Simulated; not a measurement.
Reactions of CH$_{4}$BrFOSi, SMILES `O[SiH2]C(F)Br`.

Isolated molecules relaxed with PBE0-D4/def2-TZVP; ΔE leaves out vibrations. CBS: MP2 limit from def2 TZ/QZ plus the TZ coupled-cluster correction, frozen cores. This one scheme is used for every species, atoms too. Double bonds are as drawn, so ΔE can hold a change between cis and trans. Open shells (•) are unrestricted, without spin–orbit coupling. Spin–orbit coupling would lower the free atoms: a little for C, F, O, Si; clearly for Br. def2 core potentials past Kr. For Br, I outer-core shells are correlated without core-valence functions, so the limit isn't a true one: a few kJ/mol of doubt a bond, and 10 to 20 or more in all where bonds break to atoms. Scalar relativity is left out up to krypton. Each species was taken in one conformer, which may not be the lowest.

Question: Order these by ΔE at CCSD(T)/CBS, lowest first. (An estimate is asked.)
A. `O[SiH2]C(F)Br` + CH₄ → `C[SiH2]C(F)Br` + H₂O
B. `O[SiH2]C(F)Br` → `FCO[SiH2]Br`
C. `O[SiH2]C(F)Br` + `CCC#CF` → `C[SiH2]C(F)Br` + `OCC#CF`
D. `O[SiH2]C(F)Br` + `N[SiH](O)F` → `O[SiH2]N[SiH](O)F` + `FCBr`
E. `O[SiH2]C(F)Br` + `C/C(O)=C/Cl` → `O[SiH2]/C(O)=C\Cl` + `CC(F)Br`
F. `O[SiH2]C(F)Br` + HI → `FC(Br)I` + silanol
G. `O[SiH2]C(F)Br` → Br• + C• + F• + 4 H• + O• + Si•

Answer: B (-120.5 kJ/mol), D (-86.8 kJ/mol), E (-4.2 kJ/mol), F (+50.0 kJ/mol), A (+88.3 kJ/mol), C (+140.6 kJ/mol), G (+3089.4 kJ/mol).

Largest T1 diagnostic: 0.012, for `O[SiH2]/C(O)=C\Cl`.

Wall times of runs on species here (2 to 12 atoms): PBE0-D4/def2-TZVP relaxation (16 runs), 0.8 to 76 s each on 2 to 4 threads, plus one NVIDIA H100 GPU for 2 of the runs; PBE0-D4/def2-TZVP vibrational analysis (11 runs), 0.8 s to 3.1 min each on 2 to 4 threads. They ran on various AMD EPYC, Arm Neoverse and Intel Xeon processors (where recorded). Some hosts and some GPUs were shared, and the program was a development build.
